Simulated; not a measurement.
Species: neutral roentgenium. Configuration: [Rn] 5f14 6d8 7s1 7p2 (a chosen configuration; the ground configuration is not known). Method: Dirac Kohn-Sham, PBEsol, spin-unpolarised, spherical densities, point nucleus; open shells are shared between the two j in proportion to 2j + 1; computed with a radial shooting solver on a logarithmic mesh with Libxc functionals.

Unscreened Slater integrals over Kohn-Sham orbitals (cm^-1). Large and small components are both included.

integral          value
F0(7p3/2,7p3/2)   47400
F2(7p3/2,7p3/2)   24967
F0(7p3/2,7p1/2)   54140
G2(7p3/2,7p1/2)   23792
F0(7p3/2,6d5/2)   59562
F2(7p3/2,6d5/2)   18248
G1(7p3/2,6d5/2)  8556.6
G3(7p3/2,6d5/2)  6566.1
F0(7p3/2,7s1/2)   57362
G1(7p3/2,7s1/2)   22248
F0(7p1/2,7p1/2)   66050
F0(7p1/2,6d5/2)   78554
G3(7p1/2,6d5/2)   18077
F0(7p1/2,7s1/2)   72942
G1(7p1/2,7s1/2)   47089
F0(6d5/2,6d5/2)  110810
F2(6d5/2,6d5/2)   58456
F4(6d5/2,6d5/2)   38975
F0(6d5/2,7s1/2)   92670
G2(6d5/2,7s1/2)   34712
F0(7s1/2,7s1/2)   83034

Run time: the calculation behind this took 0.34 s of wall time on one thread (processor not recorded).
